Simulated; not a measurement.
CBCl2NO (`O=C=NB(Cl)Cl`), 6 atoms. The species carries charge 0 and has multiplicity 1. All runs use 4 threads of an Arm Neoverse V2 on a shared host. Correlated methods freeze the cores.

Q: Give the basis size and wall time and peak host memory of each of these runs. RKS HSE06 (plane-wave form)-D4/def2-TZVPP energy; RKS ωB97M-V/def2-QZVPP energy; RKS ωB97M-V/def2-SVP energy; RKS PBE0-D4/def2-TZVP frequencies; RKS ωB97X-V/def2-TZVPP energy; RKS BHLYP-D4/def2-TZVPP energy; direct RPA on PBE orbitals/def2-TZVPP energy; RKS PBE0-D4/def2-SVP energy; RKS PBE0-D4/def2-TZVP relaxation (17 steps); RKS PBE0-D4/def2-QZVPP energy; RKS r2SCANh-D4/def2-TZVPP energy; RHF-CCSD(T)/def2-SVP energy. (Estimate.)

A: Computed: Other jobs shared the machine, so times are rough.

```json
{"level": "RKS PBE0-D4/def2-SVP", "job": "energy", "functions": "92", "wall time": "0.8 s", "peak host memory (GiB)": "0.39"}
{"level": "RKS BHLYP-D4/def2-TZVPP", "job": "energy", "functions": "208", "wall time": "2 s", "peak host memory (GiB)": "0.52"}
{"level": "RKS HSE06 (plane-wave form)-D4/def2-TZVPP", "job": "energy", "functions": "208", "wall time": "2.2 s", "peak host memory (GiB)": "0.52"}
{"level": "RHF-CCSD(T)/def2-SVP", "job": "energy", "functions": "92", "wall time": "2.4 s", "peak host memory (GiB)": "0.39"}
{"level": "direct RPA on PBE orbitals/def2-TZVPP", "job": "energy", "functions": "208", "wall time": "2.9 s", "peak host memory (GiB)": "0.4"}
{"level": "RKS ωB97M-V/def2-SVP", "job": "energy", "functions": "92", "wall time": "3.1 s", "peak host memory (GiB)": "0.39"}
{"level": "RKS r2SCANh-D4/def2-TZVPP", "job": "energy", "functions": "208", "wall time": "3.6 s", "peak host memory (GiB)": "0.51"}
{"level": "RKS ωB97X-V/def2-TZVPP", "job": "energy", "functions": "208", "wall time": "4.9 s", "peak host memory (GiB)": "0.59"}
{"level": "RKS PBE0-D4/def2-QZVPP", "job": "energy", "functions": "368", "wall time": "6 s", "peak host memory (GiB)": "1.2"}
{"level": "RKS ωB97M-V/def2-QZVPP", "job": "energy", "functions": "368", "wall time": "13 s", "peak host memory (GiB)": "1.4"}
{"level": "RKS PBE0-D4/def2-TZVP", "job": "relaxation (17 steps)", "functions": "198", "wall time": "45 s", "peak host memory (GiB)": "0.53"}
{"level": "RKS PBE0-D4/def2-TZVP", "job": "frequencies", "functions": "198", "wall time": "69 s", "peak host memory (GiB)": "0.52"}
```
